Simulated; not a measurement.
Reactions of BFH₃ISi, SMILES `B[SiH](F)I`.

Calculated with an electronic-structure code (gas phase, PBE0-D4/def2-TZVP geometries, no zero-point term in ΔE). CBS: MP2 limit from def2 TZ/QZ plus the TZ coupled-cluster correction, frozen cores. This one scheme is used for every species. DFT in def2-TZVPP. B3LYP here is the variant with VWN-RPA as its local correlation; programs differ in this. def2 core potentials past Kr. For As, I outer-core shells are correlated without core-valence functions, which leaves a few kJ/mol of doubt a bond. Scalar relativity is left out up to krypton. One conformer a species, not always the lowest. Close contacts that the SMILES don't draw, and that count in the energies: I···B 2.62 Å in `B[SiH](F)I`; S···B 2.13 Å in `BC(C)=S`.

| reaction | CCSD(T)/CBS(def2) (eV) |
| --- | --- |
| `B[SiH](F)I` + NH₃ → `B[SiH](N)F` + HI | ? |
| `B[SiH](F)I` + `CC(C)CCl` → `F[SiH](Cl)I` + `BCC(C)C` | -1.70 |
| `B[SiH](F)I` + `C[Si](F)([SiH3])S` → `B[Si](C)(F)[SiH3]` + `F[SiH](S)I` | 0.23 |
| `B[SiH](F)I` + `[BH2][AlH][OH]` → `B[O][AlH][BH2]` + `F[SiH2]I` | -1.56 |
| `B[SiH](F)I` + `N[AsH]O` → `B[AsH]N` + `O[SiH](F)I` | ? |
| `B[SiH](F)I` + `CC(O)=S` → `O[SiH](F)I` + `BC(C)=S` | -1.71 |
| `B[SiH](F)I` + `O[Si](O)(O)O` → `BO[Si](O)(O)O` + `F[SiH2]I` | -1.43 |

Fill in the missing values. (Estimate.)

The program gave: `B[SiH](F)I` + NH₃ → `B[SiH](N)F` + HI: +0.38 eV; `B[SiH](F)I` + `N[AsH]O` → `B[AsH]N` + `O[SiH](F)I`: -1.42 eV.

Largest T1 diagnostic: 0.019, for `BC(C)=S`.

Wall-clock times of runs on species here (2 to 16 atoms): PBE0-D4/def2-TZVPP single point (20 runs), 0.35 to 5 s each; PBE0-D4/def2-TZVP vibrational analysis (18 runs), 3.6 s to 5 min each. They ran on 2 to 4 threads of various AMD EPYC, Arm Neoverse and Intel Xeon processors (where recorded). Some hosts were shared, and the program was a development build.
